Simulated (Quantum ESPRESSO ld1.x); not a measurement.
Question: Excited configurations of Md: one electron is placed in a higher orbital outside [Rn] 5f13 7s1. The ground configuration is [Rn] 5f13 7s2. Calculated with ld1.x of Quantum ESPRESSO 7.5: non-relativistic Kohn-Sham, LDA (Slater exchange, Perdew-Zunger correlation), spin-polarised, spherical densities, point nucleus; open shells are filled with parallel spins first; relativity is left out, which matters for an element this heavy. Excitation = E - E(ground); binding = E(ion) - E, where the ion is the core of charge +1; n* = 1/sqrt(2 binding) in atomic units, and the quantum defect is n - n*.

| outer orbital | excitation (eV) | binding (eV) | n* | quantum defect | eigenvalue (eV) | <r> (bohr) |
|---|---|---|---|---|---|---|
| 6d | 0.935 | 4.665 | 1.708 | 4.292 | -1.684 | 3.506 |
| 7p | 1.749 | 3.851 | 1.880 | 5.120 | -2.090 | 5.649 |
| 7d | 3.993 | 1.607 | 2.910 | 4.090 | -0.788 | 10.67 |
| 7f | 4.913 | 0.687 | 4.451 | 2.549 | -0.387 | 26.76 |

Estimate the row for 6f.

Answer: excitation (eV) 4.628; binding (eV) 0.972; n* 3.742; quantum defect 2.258; eigenvalue (eV) -0.447; <r> (bohr) 15.78. The Delta-SCF ionisation energy is 5.600 eV (NIST Atomic Spectra Database: 6.6 eV, semi-empirical). Self-interaction in the functional shifts the binding energies and quantum defects, so they are the method's values and not measured ones. Relativity is left out here, which matters for elements this heavy. Open shells are spherical and high-spin; term and fine-structure splittings are not resolved.

Cost: 7 timed runs behind this needed 1.1 to 1.7 s of wall time each (median 1.3 s), on one thread (processor not recorded).
